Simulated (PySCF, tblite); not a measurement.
Isomers of C5H8O2S2Si. Computed values, GFN2-xTB/tblite, gas phase, harmonic and unscaled. Errors from tens to a few hundred cm⁻¹ against measured bands are possible. Modes of hydrogen on silicon can be 10 to 20 % off. One conformer each.

Electronic energies: PBE0/pcSseg-1 single points on the GFN2-xTB geometries (PySCF, gas phase).

```
                SMILES  electronic energy, lowest = 0 (kcal/mol)
C[SiH2]SC(=C=S)CC(=O)O                                       0.0
CSC(=C=S)C[SiH2]C(=O)O                                      26.0
CSC(=C=S)CC(=O)[SiH2]O                                      22.3
```

Problem. How do GFN2-xTB zero-point energies change the relative energies?

Solution. 
| SMILES | ZPE (kcal/mol) | of it from modes above 1550 cm⁻¹ | electronic (kcal/mol) | with ZPE, lowest = 0 (kcal/mol) | lowest mode (cm⁻¹) | rings |
| --- | --- | --- | --- | --- | --- | --- |
| C[SiH2]SC(=C=S)CC(=O)O | 73.5 | 38.3 | 0.0 | 0.0 | 24 | 0 |
| CSC(=C=S)CC(=O)[SiH2]O | 72.3 | 38.5 | 22.3 | 21.1 | 22 | 0 |
| CSC(=C=S)C[SiH2]C(=O)O | 72.7 | 38.1 | 26.0 | 25.2 | 18 | 0 |

The zero-point energies span 1.2 kcal/mol, from `CSC(=C=S)CC(=O)[SiH2]O` to `C[SiH2]SC(=C=S)CC(=O)O`. The order is unchanged.

Problem. And how do the electronic energies of GFN2-xTB itself compare?

Solution. `C[SiH2]SC(=C=S)CC(=O)O` 0.0; `CSC(=C=S)CC(=O)[SiH2]O` 8.5; `CSC(=C=S)C[SiH2]C(=O)O` 29.6 kcal/mol, lowest = 0. Against the energies above, taken from the same isomer `C[SiH2]SC(=C=S)CC(=O)O`, the largest difference is 13.8 kcal/mol.

Wall-clock times with 18 atoms in the input: PBE0/pcSseg-1 NMR shielding in PySCF (3 runs), 59 to 77 s each. They ran on one thread of Arm Neoverse V1 or Arm Neoverse V2. The hosts were shared, so the times are rough.
